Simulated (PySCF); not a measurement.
Cl$_{2}$La, charge +1, triplet, at a GFN2-xTB geometry of the parent state (such geometries of metal compounds can be far from the true shape) (an excited state: the ground state of this La(III) cation is a closed-shell singlet) (core potentials on La).

PySCF was given this input:
```python
from pyscf import gto, scf, dft

mol = gto.M(
    atom='''
La    0.440856   -0.032888    0.547194
Cl    0.614549    0.327651   -1.991551
Cl   -2.092713   -0.217379    0.156842
''',
    basis='def2-svp',
    ecp={'La': 'def2-svp'},
    charge=1,
    spin=2,
    verbose=4,
)

mf = dft.UKS(mol)
mf.xc = 'lda,vwn'
mf.kernel()
mf.analyze()
```

Problem. What is the computed total energy (SVWN5/def2-SVP (PySCF))?

Solution. -948.4236 Eh

Problem. Estimate the HOMO energy that SVWN5/def2-SVP returns for this input.

Solution. -8.24 eV (the highest filled spin-up level; an empty spin-down level lies below it, as this triplet is an excited state)

Problem. Give the <S^2> at the level SVWN5/def2-SVP.

Solution. 2.002

Problem. Estimate the nuclear repulsion energy that SVWN5/def2-SVP returns for this input.

Solution. 120.7152 Eh

Problem. Estimate the number of basis functions that SVWN5/def2-SVP returns for this input.

Solution. 68

These values belong to the state on which the SCF converged, which isn't shown to be the lowest triplet.
